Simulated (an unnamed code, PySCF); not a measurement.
Pulling on the B1–H2 bond in BFH4O (SMILES BF.O) (multiplicity 1 held, fragments rigid). Energies count from the point at 1.201 Å.
Geometry at that point (charge 0, multiplicity 1):
| atom | x (Å) | y (Å) | z (Å) |
|---|---|---|---|
| B | -0.6971 | 0.2421 | 0.1535 |
| H | -0.9335 | 0.3911 | 1.3210 |
| H | -1.5498 | -0.1785 | -0.5795 |
| F | 0.1568 | 1.1684 | -0.4011 |
| O | 0.3463 | -1.1962 | 0.2463 |
| H | 1.1241 | -0.9713 | 0.7764 |
| H | 0.6629 | -1.3976 | -0.6458 |

Unrestricted levels (U-) break spin symmetry where that is lower. Active spaces are followed from a long bond inwards. Curves can end on different states.

Correlated levels freeze the cores. Rows in 6-31G* carry no dispersion term and start afresh at each structure (6-31G* with six Cartesian d functions). MP2/6-31G* freezes PySCF's default core.

Run with the unnamed code; PySCF for 6-31G* rows.

```json
[
 {"level": "U-HF/cc-pVTZ", "energy at R = 3.842 Å (eV)": "3.888"},
 {"level": "U-PBE/cc-pVTZ", "energy at R = 3.842 Å (eV)": "4.540"},
 {"level": "U-r2SCAN/cc-pVTZ", "energy at R = 3.842 Å (eV)": "4.502"},
 {"level": "U-wB97X-V/cc-pVTZ", "energy at R = 3.842 Å (eV)": "4.829"},
 {"level": "R-MP2/6-31G*", "energy at R = 3.842 Å (eV)": "…"},
 {"level": "U-CCSD/cc-pVTZ", "energy at R = 3.842 Å (eV)": "4.800"},
 {"level": "U-CCSD(T)/cc-pVTZ", "energy at R = 3.842 Å (eV)": "4.807"},
 {"level": "CASSCF(2,2)/cc-pVTZ", "energy at R = 3.842 Å (eV)": "…"},
 {"level": "SC-NEVPT2 on CASSCF(2,2)/cc-pVTZ", "energy at R = 3.842 Å (eV)": "4.612"}
]
```

Question: Complete the blanks.

Answer: 
- R-MP2/6-31G*, energy at R = 3.842 Å (eV): 6.188
- CASSCF(2,2)/cc-pVTZ, energy at R = 3.842 Å (eV): 4.260

Doubts at one or more of the structures used: a spin-contaminated determinant (U-HF/cc-pVTZ, U-PBE/cc-pVTZ, U-r2SCAN/cc-pVTZ, U-wB97X-V/cc-pVTZ, U-CCSD/cc-pVTZ, U-CCSD(T)/cc-pVTZ); a restricted determinant that unrestricted orbitals would lower (R-MP2/6-31G*).
